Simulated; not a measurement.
Species: Rg95+. Configuration: [Ne] 3s2 3p4 (not the ground configuration).

All-electron calculation, scalar-relativistic Kohn-Sham, SCAN, spin-polarised, spherical densities, finite nucleus; open shells are filled with parallel spins first (spin-orbit coupling, left out, can overturn this in heavy ions); meta-GGA in the generalised Kohn-Sham scheme; Fermi nuclear charge, rms radius 6.05 fm (estimated from 0.836 A^(1/3) + 0.57 fm). Program: a radial shooting solver on a logarithmic mesh with Libxc functionals.

Energy parts (hartree):
| part | energy |
|---|---|
| total | -32392.4460 |
| kinetic | 46111.1163 |
| electron-nucleus | -80425.8027 |
| Hartree | 2220.7980 |
| exchange-correlation | -298.5575 |

Orbitals (lengths in bohr, moments of r in powers of bohr; <r^-3> diverges for s and p1/2):
| orbital | occ. | eigenvalue (hartree) | <r^-3> | <r^4> | <r> |
|---|---|---|---|---|---|
| 1s up | 1 | -7265.352 | - | 6.584e-08 | 0.009977 |
| 1s down | 1 | -7264.841 | - | 6.583e-08 | 0.009976 |
| 2s up | 1 | -1756.308 | - | 7.782e-06 | 0.04159 |
| 2s down | 1 | -1755.946 | - | 7.777e-06 | 0.04159 |
| 2p up | 3 | -1414.727 | 113600 | 9.082e-06 | 0.04157 |
| 2p down | 3 | -1414.207 | 113500 | 9.073e-06 | 0.04157 |
| 3s up | 1 | -690.9965 | - | 0.0002302 | 0.1041 |
| 3s down | 1 | -689.2513 | - | 0.0002306 | 0.1041 |
| 3p up | 3 | -594.3350 | 34270 | 0.0003072 | 0.1105 |
| 3p down | 1 | -592.6084 | 34270 | 0.0003081 | 0.1106 |

The highest occupied level is 3p down at -16125.7 eV. The spin density at the nucleus is 10 e/bohr^3 (1s -1335, 2s 1515, 3s -170). The density falls to 0.001 e/bohr^3 at r = 0.37 bohr.

Run time: the calculation behind this took 0.14 s (wall time) on one thread (processor not recorded).
